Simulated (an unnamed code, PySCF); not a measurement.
## Nd(HCS2)3 in two programs

Nd(HCS2)3 (singlet in the valence; each metal's 4f electrons, 3 of them, lie in its core potential, out of spins and levels), relaxed with PySCF 2.14.0, RKS r2SCAN, Nd lcecp-1-SVP with ECP49, S def2-SVP, C def2-SVP, H def2-SVP; non-relativistic Hamiltonian with scalar-relativistic core potentials where named; density fitting; no spin-orbit coupling:

```xyz
13

Nd    0.0000    0.0000    0.0000
S     2.4197   -0.5139    1.4481
S     2.4197    0.5139   -1.4481
C     3.1413    0.0000    0.0000
H     4.2450    0.0000    0.0000
S    -0.7648    2.3525    1.4481
S    -1.6549    1.8385   -1.4481
C    -1.5706    2.7204    0.0000
H    -2.1225    3.6763    0.0000
S    -1.6549   -1.8385    1.4481
S    -0.7648   -2.3525   -1.4481
C    -1.5706   -2.7204    0.0000
H    -2.1225   -3.6763    0.0000
```

There the HOMO–LUMO gap is 2.98 eV. The 4f levels lie in the core potential and are missing.

The same geometry by the unnamed code (PBE, PAW with the 4f shell of lanthanides and the 5f shell of actinides in the valence, a periodic box with 9 Å of vacuum; gaps over both spins; site moments in spheres, but by Gaussian weights under spin-orbit coupling, so that the two can't be compared; unpaired electrons at the start: 3, along z under spin-orbit coupling; the open shells may stand above their lowest state):

```tsv
spin-orbit coupling	U on f (eV)	gap (eV)	spin moment on Nd1 (μB)	orbital moment of its f shell (μB)	largest force component (eV/Å)
without	0	0.87	3.09	–	0.28
without	5	2.40	3.00	–	0.27
with	5	2.36	2.71	1.40	0.27
```

(1) What does the run with spin-orbit coupling and with U = 0 eV give?

Semilocal functionals tend to give orbital moments well under those of Hund's rules.

Without U the plane-wave gap ends on 4f levels, which the Gaussian run lacks; U moves filled and empty 4f levels apart, though the lowest empty ones can remain 4f.

The spin-orbit runs use fully relativistic datasets of their own, so changes of a few hundredths of an eV needn't come from the coupling.

No frequency check is given that shows the relaxed geometry to be a minimum. An lcecp potential fixes the number of 4f electrons, so in runs with it no electron can move into or out of that shell.

Results:

(1) gap (eV): 0.81, spin moment on Nd1 (μB): 2.80, orbital moment of its f shell (μB): 1.29, largest force component (eV/Å): 0.28. It took 88 s on 4 threads of Intel(R) Xeon(R) 6975P-C (Granite Rapids), on a shared host, peak memory 6.1 GiB.
